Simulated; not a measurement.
Initial-state core-level shifts of neutral rutherfordium when its valence configuration changes from [Rn] 5f14 6d2 7s2. All-electron calculation, Dirac Kohn-Sham, PBEsol, spin-unpolarised, spherical densities, point nucleus; open shells are shared between the two j in proportion to 2j + 1. Program: a radial shooting solver on a logarithmic mesh with Libxc functionals. Shifts are changes of the shell-averaged eigenvalues in eV (positive: less bound).

| valence | 3s | 4s | 4f | 6p |
|---|---|---|---|---|
| 5f12 6d4 7s2 | -14.027 | -13.846 | -13.898 | -5.631 |
| 5f14 6d4 | +1.041 | +1.039 | +1.041 | +1.022 |
| 5f13 6d5 | -5.286 | -5.216 | -5.240 | -1.381 |
| 5f14 6d2 7s1.5 7p0.5 | -0.896 | -0.897 | -0.897 | -0.889 |
| 5f14 6d2 7s0.5 7p1.5 | -2.579 | -2.583 | -2.582 | -2.554 |
| 5f12 6d5 7p1 | -14.625 | -14.454 | -14.505 | -6.320 |
| 5f14 6d2 7s1 7p1 | -1.753 | -1.756 | -1.755 | -1.738 |
| 5f13 6d3 7s2 | -6.883 | -6.809 | -6.835 | -2.891 |
| 5f13 6d2 7s2 7p1 | -9.872 | -9.795 | -9.821 | -5.768 |

Timing: 10 timed runs behind this took 0.24 to 0.27 s of wall time each (median 0.25 s), on one thread (processor not recorded).
